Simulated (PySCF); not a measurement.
difluoro(silyl)silane (F₂H₄Si₂), SMILES F[SiH](F)[SiH3]. Heavy atoms are numbered as in [SiH3:1][SiH:2]([F:3])[F:4]. Hydrogens are named by the atom that carries them.

Geometry optimised at TPSSh-D3(BJ)/def2-SVP.

Calculation: M06-2X/def2-TZVP in PySCF.

ESP charges are fitted to the potential on shells at 1.4 to 2.0 van der Waals radii. Atomic charges (e), one atom of each kind:

```tsv
atom	meta-Löwdin	IAO	Löwdin	Mulliken	ESP fit
Si1 (SiH3)	0.19	0.28	0.14	0.00	-0.04
Si2 (SiH)	1.15	1.28	0.02	0.70	0.65
F3	-0.51	-0.55	-0.02	-0.34	-0.27
H on Si1	-0.06	-0.09	-0.02	0.00	0.02
H on Si2	-0.12	-0.16	-0.04	-0.03	-0.08
```

Computed Mayer and Wiberg (Löwdin basis) orders of the bonds:
```json
[
 {"bond": "Si1–Si2", "Mayer": "0.95", "Wiberg": "1.12"},
 {"bond": "Si2–F3", "Mayer": "1.06", "Wiberg": "1.69"},
 {"bond": "Si2–F4", "Mayer": "1.06", "Wiberg": "1.69"}
]
```
